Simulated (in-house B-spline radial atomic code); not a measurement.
# Ionising Ra⁺ with different functionals

Computed with a radial B-spline atomic code at the basis-set limit: four-component Dirac-Coulomb Hamiltonian, Fermi nucleus of rms radius 5.7211 fm, spin-restricted, spherical fractional occupations for the functionals, and exact exchange of hybrids averaged over the configuration. The ionisation energy is the difference of two self-consistent energies, [Rn] 7s1 → [Xe] 4f14 5d10 6s2 6p6, without Breit or QED terms; ε is the level of the shell that loses the electron (mean over j).

| method | rung | ΔSCF (eV) | -ε(7s) (eV) |
| --- | --- | --- | --- |
| BHandHLYP | global hybrid | ? | ? |
| PBE0 | global hybrid | 10.04 | 8.29 |
| CAM-B3LYP | range-separated hybrid | 10.26 | 9.33 |
| LC-wPBE | range-separated hybrid | ? | ? |

Q: What does BHandHLYP give?

A: ΔSCF 10.12 eV, and -ε(7s) = 8.90 eV.

Q: What does LC-wPBE give?

A: ΔSCF 9.87 eV, and -ε(7s) = 9.94 eV.

Q: Among the functionals, which spreads more, the ΔSCF values or the orbital energies?

A: The orbital energies: ΔSCF values span about 0.39 eV and the orbital energies 1.64 eV; here energy differences depend much less on the functional than eigenvalues do.

Q: How do they compare with the NIST value?

A: NIST lists 10.147 eV (measured, ground level to ground level). Errors run from -0.27 to +0.12 eV; BHandHLYP is closest (-0.03 eV), but part of that can be cancellation, since the calculations leave out Breit-QED terms, spin polarisation.

Cost: 4 timed runs behind this took 5.6 to 29 s of wall time each, on one thread (processor not recorded).
